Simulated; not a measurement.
Reaction (redistribution): `BC(C)B[SiH3]` + `B[SiH2]CCl` → `B[SiH2]CB[SiH3]` + `BC(C)Cl`

Computed with an electronic-structure code on PBE0-D4/def2-TZVP structures; ΔE is electronic, products minus reactants. CCSD(T)/CBS adds triple-zeta CCSD(T) − MP2 to the extrapolated MP2 energy (def2 sets, frozen cores). One conformer a species, not always the lowest. Close contacts that the SMILES don't draw, and that count in the energies: Cl···B 2.22 Å in `B[SiH2]CCl`; H···B 1.28 Å in `B[SiH2]CB[SiH3]`; Cl···B 2.13 Å in `BC(C)Cl`.

```csv
species,MP2/def2-QZVPP energy (Eh)
`BC(C)B[SiH3]`,-420.60813
`B[SiH2]CCl`,-815.14789
`B[SiH2]CB[SiH3]`,-671.63418
`BC(C)Cl`,-564.15696
```

Work out ΔE.

ΔE = (-671.63418) + (-564.15696) − (-420.60813) − (-815.14789) = -0.03512 Eh = -92.2 kJ/mol. CCSD(T)/CBS gives -80.0 kJ/mol.

Largest T1 diagnostic among the species: 0.014.

In def2-TZVPP, CCSD(T) changes the Hartree–Fock value by −78.9 kJ/mol (the triples alone add −12.8 kJ/mol) and MP2 changes it by −92.0 kJ/mol. From PBE to PBE0 (25 % exact exchange), in def2-TZVPP and without D4, ΔE moves by +9.2 kJ/mol.

Wall-clock times of runs on species here (10 to 15 atoms): PBE0-D4/def2-TZVPP single point (4 runs), 2.5 to 6 s each on 2 to 4 threads; PBE0-D4/def2-TZVP vibrational analysis (2 runs), 2.9 to 4.3 min each on 2 threads. They ran on various AMD EPYC, Arm Neoverse and Intel Xeon processors. The hosts were shared with other jobs. The program was a development build.
